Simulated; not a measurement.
The numbers below are computed, except where a source is named.
The berkelium ion Bk18+, 79 electrons, occupied as [Xe] 4f14 5d10 6s1.

Code: a radial shooting solver on a logarithmic mesh with Libxc functionals. Model: scalar-relativistic Kohn-Sham, exchange-only LDA, spin-polarised, spherical densities, point nucleus; open shells are filled with parallel spins first (spin-orbit coupling, left out, can overturn this in heavy ions).

Energy parts (hartree):
part                   energy
total             -31955.9975
kinetic            38616.0595
electron-nucleus  -80782.7505
Hartree            10691.3852
exchange            -480.6917

Orbitals (lengths in bohr, moments of r in powers of bohr; r(max) is where P^2 peaks; r(90%) holds 90 % of the orbital's charge):
orbital,occ.,eigenvalue (hartree),r(90%),<1/r>,r(max),<r^4>
1s up,1,-4874.565,0.0234,136.0,0.007341,1.463e-07
1s down,1,-4874.559,0.0234,136.0,0.007341,1.463e-07
2s up,1,-941.3481,0.0827,32.06,0.04438,0.00001951
2s down,1,-941.3449,0.0827,32.06,0.04438,0.00001951
2p up,3,-768.1980,0.0819,25.85,0.03858,0.00001889
2p down,3,-768.1951,0.0819,25.85,0.03858,0.00001889
3s up,1,-251.7738,0.201,11.74,0.1261,0.0006869
3s down,1,-251.7707,0.201,11.74,0.1261,0.0006869
3p up,3,-204.3596,0.212,10.02,0.1304,0.0008572
3p down,3,-204.3564,0.212,10.02,0.1304,0.0008572
3d up,5,-166.7900,0.200,9.235,0.1068,0.0006663
3d down,5,-166.7870,0.200,9.236,0.1068,0.0006663
4s up,1,-75.91336,0.419,5.148,0.2799,0.01345
4s down,1,-75.90874,0.419,5.148,0.2799,0.01344
4p up,3,-60.44373,0.459,4.455,0.3020,0.01921
4p down,3,-60.43861,0.459,4.455,0.3020,0.01921
4d up,5,-46.14509,0.485,4.026,0.3043,0.02359
4d down,5,-46.13958,0.485,4.026,0.3043,0.02359
4f up,7,-31.43972,0.491,3.694,0.2608,0.02441
4f down,7,-31.43430,0.491,3.695,0.2608,0.02440
5s up,1,-27.18296,0.831,2.404,0.5695,0.2103
5s down,1,-27.17119,0.830,2.405,0.5695,0.2097
5p up,3,-22.10535,0.932,2.079,0.6329,0.3317
5p down,3,-22.08873,0.931,2.081,0.6327,0.3298
5d up,5,-17.03768,1.06,1.802,0.6981,0.5391
5d down,5,-17.01089,1.05,1.806,0.6975,0.5331
6s up,1,-13.07930,1.51,1.249,1.088,2.372
6s down,0,-12.99158,1.51,1.254,1.085,2.353

The highest occupied level is 6s up at -355.91 eV. The density falls to 0.001 e/bohr^3 at r = 1.99 bohr.

Timing: the calculation behind this took 0.3 s on one thread (processor not recorded).
